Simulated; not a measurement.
The numbers below are computed, except where a source is named.
All-electron atom: Db II in [Rn] 5f14 6d2 7d2 (not the ground configuration).

Level of theory: scalar-relativistic Kohn-Sham, PBE, spin-polarised, spherical densities, point nucleus; open shells are filled with parallel spins first (spin-orbit coupling, left out, can overturn this in heavy ions) (a radial shooting solver on a logarithmic mesh with Libxc functionals).

Energy parts (hartree):
| part | energy |
|---|---|
| total | -39518.4991 |
| kinetic | 50227.6100 |
| electron-nucleus | -103434.3009 |
| Hartree | 14292.0058 |
| exchange-correlation | -603.8140 |

Orbitals (lengths in bohr, moments of r in powers of bohr; <r^-3> diverges for s and p1/2):
orbital  occ.  eigenvalue (hartree)  <r^-3>   <1/r>
1s down     1             -5967.859       -   162.0
1s up       1             -5967.859       -   162.0
2s up       1             -1178.321       -   38.15
2s down     1             -1178.319       -   38.15
2p up       3             -919.3026   85550   28.72
2p down     3             -919.3010   85550   28.72
3s up       1             -310.0547       -   13.77
3s down     1             -310.0544       -   13.77
3p up       3             -240.3197   21900   11.20
3p down     3             -240.3193   21900   11.20
3d up       5             -192.8999    2102   10.19
3d down     5             -192.8989    2102   10.19
4s up       1             -85.47128       -   6.024
4s down     1             -85.47000       -   6.024
4p up       3             -62.88431    6164   5.038
4p down     3             -62.88316    6164   5.038
4d up       5             -44.81008   552.5   4.531
4d down     5             -44.80867   552.5   4.531
4f up       7             -27.13598   128.8   4.186
4f down     7             -27.13471   128.8   4.186
5s up       1             -20.95838       -   2.815
5s down     1             -20.95519       -   2.815
5p up       3             -13.61834    1660   2.345
5p down     3             -13.61582    1660   2.345
5d up       5              -7.26964   127.2   1.982
5d down     5              -7.26728   127.2   1.982
6s up       1              -3.72070       -   1.211
6s down     1              -3.70107       -   1.216
6p up       3              -1.97579   267.4  0.9225
6p down     3              -1.93479   273.6  0.9303
5f up       7              -1.47636   17.98   1.464
5f down     7              -1.46607   18.14   1.471
7s up       0              -0.70713       -  0.4715
7s down     0              -0.65542       -  0.4675
6d up       2              -0.65479   10.38  0.6029
6d down     0              -0.59715   10.47  0.6029
7p up       0              -0.39732   32.86  0.3330
7d up       2              -0.18434   1.273  0.2127

The highest occupied level is 7d up at -5.016 eV. The configuration is held as typed, so some empty levels lie below it. Summed over all electrons, <r^2> = 126.4 bohr^2, which gives a Langevin (diamagnetic) susceptibility term of -100 x 10^-6 cm^3/mol. The density falls to 0.001 e/bohr^3 at r = 6.03 bohr. Spin moment in Bohr magnetons: 4.

Timing: the calculation behind this took 0.55 s of wall time on one thread (processor not recorded).
